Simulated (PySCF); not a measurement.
Isomers of C4H6O3, one GFN2-xTB conformer each. Single-point energies are computed at PBE0/pcSseg-1 (PySCF, gas phase, no added dispersion term), electronic only.

Question: Rank them by PBE0/pcSseg-1 energy, lowest first (kcal/mol).
A. `[CH3:1][O:2][C:3](=[O:4])[C@@H:5]1[CH2:6][O:7]1` with C1–O2–C3–O4 -2°, O2–C3–C5–C6 38°
B. `[CH3:1][O:2]/[CH:3]=[CH:4]/[O:5][CH:6]=[O:7]` with C1–O2–C3–C4 0°, C3–C4–O5–C6 180°, C4–O5–C6–O7 0°
C. `[O:1]=[C:2]1[O:3][CH2:4][CH2:5][CH2:6][O:7]1` with O1–C2–O3–C4 180°, C2–O3–C4–C5 30°, O3–C4–C5–C6 -55°, C4–C5–C6–O7 55°

Answer: C (0.0), A (30.2), B (31.7).

As drawn, the highest has a C=C bond outside aromatic rings, which the lowest lacks. Neighbours under 2.5 kcal/mol apart (COC(=O)[C@@H]1CO1 and CO/C=C/OC=O) can change places with a better method, another conformer or zero-point energy. GFN2-xTB itself gives, in the same order: 0.0, 34.9, 37.5. Both levels put the same isomer lowest; measured from each level's own lowest isomer, the values differ by up to 5.8 kcal/mol (CO/C=C/OC=O: 37.5 against 31.7).

Q: Which frontier levels, dipoles and rotational constants go with these structures?

A: 
| SMILES | HOMO (eV, PBE0/pcSseg-1) | LUMO (eV) | dipole (D) | A, B, C (MHz) |
| --- | --- | --- | --- | --- |
| O=C1OCCCO1 | -8.17 | 0.74 | 6.37 | 5034, 2756, 1907 |
| COC(=O)[C@@H]1CO1 | -7.99 | -0.18 | 2.08 | 5380, 1989, 1618 |
| CO/C=C/OC=O | -6.68 | -0.19 | 1.37 | 7584, 1261, 1088 |

Cost: 3 timed runs behind this (PBE0/pcSseg-1 NMR shielding; inputs of 13 atoms) needed 16 to 23 s of wall time each, on one thread of Intel Xeon Platinum 8375C (where recorded). Some hosts were shared with other jobs, which can slow a run.
